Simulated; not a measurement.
Pulling on the Sn1–I3 bond in HISn (SMILES [SnH][I]) (multiplicity 1 held, fragments rigid). Energies count from the point at 2.758 Å.
Geometry at that point (charge 0, multiplicity 1):
```xyz
3

Sn     0.4523     0.9150     0.9654
H      0.7303     2.1769    -0.2634
I     -0.4405    -0.9043    -0.9058
```

```json
[
 {"level": "R-HF/def2-SVP", "energy at R = 8.827 Å (kcal/mol)": "108.14", "cost": "-"},
 {"level": "U-HF/def2-SVP", "energy at R = 8.827 Å (kcal/mol)": "45.52", "cost": "-"},
 {"level": "R-MP2/def2-SVP", "energy at R = 8.827 Å (kcal/mol)": "83.47", "cost": "-"},
 {"level": "U-MP2/def2-SVP", "energy at R = 8.827 Å (kcal/mol)": "64.69", "cost": "-"},
 {"level": "U-SCS-MP2/def2-SVP", "energy at R = 8.827 Å (kcal/mol)": "62.70", "cost": "-"},
 {"level": "R-CCSD/def2-SVP", "energy at R = 8.827 Å (kcal/mol)": "76.12", "cost": "-"},
 {"level": "U-CCSD/def2-SVP", "energy at R = 8.827 Å (kcal/mol)": "60.90", "cost": "-"},
 {"level": "U-CCSD(T)/def2-SVP", "energy at R = 8.827 Å (kcal/mol)": "62.65", "cost": "-"},
 {"level": "R-CCSDT(Q)/def2-SVP", "energy at R = 8.827 Å (kcal/mol)": "57.55", "cost": "-"},
 {"level": "CASSCF(6,4)/def2-SVP", "energy at R = 8.827 Å (kcal/mol)": "55.76", "cost": "-"},
 {"level": "SC-NEVPT2 on CASSCF(6,4)/def2-SVP", "energy at R = 8.827 Å (kcal/mol)": "64.54", "cost": "×1"},
 {"level": "FIC-NEVPT4(SD) on CASSCF(6,4)/def2-SVP", "energy at R = 8.827 Å (kcal/mol)": "62.40", "cost": "×1"},
 {"level": "FIC-MRCISD on CASSCF(6,4)/def2-SVP", "energy at R = 8.827 Å (kcal/mol)": "61.39", "cost": "-"},
 {"level": "FIC-MRCISD+Q on CASSCF(6,4)/def2-SVP", "energy at R = 8.827 Å (kcal/mol)": "62.18", "cost": "×1"}
]
```

The rows run from 45.52 (U-HF/def2-SVP) to 108.14 kcal/mol (R-HF/def2-SVP). In def2-SVP the value moves U-HF 45.52, U-MP2 64.69, U-CCSD 60.90, U-CCSD(T) 62.65, a shift of 17.13 from U-HF to U-CCSD(T). Restricted coupled cluster breaks down this far out: R-CCSD ends too high (76.12, against 60.90 for U-CCSD and 62.18 for FIC-MRCISD+Q), which is a failure of the method and not the bond's true energy, and R-CCSDT(Q) (57.55), built on the same closed-shell determinant, is not reliable here either.

R- and RO- levels are restricted; in cc, def2 and unpolarised 6-31G sets they are followed outwards from rest. Unrestricted levels (U-) break spin symmetry where that is lower. Active spaces are followed from a long bond inwards. Curves can end on different states.

Correlated levels freeze the cores. Filled d and f shells under p-block atoms count as core.

Doubts at one or more of the structures used: a restricted determinant that unrestricted orbitals would lower (R-HF/def2-SVP, R-MP2/def2-SVP, R-CCSD/def2-SVP, R-CCSDT(Q)/def2-SVP); a spin-contaminated determinant (U-HF/def2-SVP, U-MP2/def2-SVP, U-SCS-MP2/def2-SVP, U-CCSD/def2-SVP, U-CCSD(T)/def2-SVP); other coupled-cluster roots lie near (R-CCSD/def2-SVP, R-CCSDT(Q)/def2-SVP); T1 above 0.05 (R-CCSD/def2-SVP, R-CCSDT(Q)/def2-SVP); active orbitals that take no part (CASSCF(6,4)/def2-SVP, SC-NEVPT2 on CASSCF(6,4)/def2-SVP, FIC-NEVPT4(SD) on CASSCF(6,4)/def2-SVP, FIC-MRCISD on CASSCF(6,4)/def2-SVP, FIC-MRCISD+Q on CASSCF(6,4)/def2-SVP).

The values were computed with an electronic-structure code. Values without a source in brackets are computed. In def2 rows elements past Kr take small-core potentials, without spin–orbit coupling.

Costs are rough ratios of core time to FIC-MRCISD+Q on CASSCF(6,4)/def2-SVP (about 4 s over the structures, on one shared machine); a dash marks a level with no comparable run of its own.
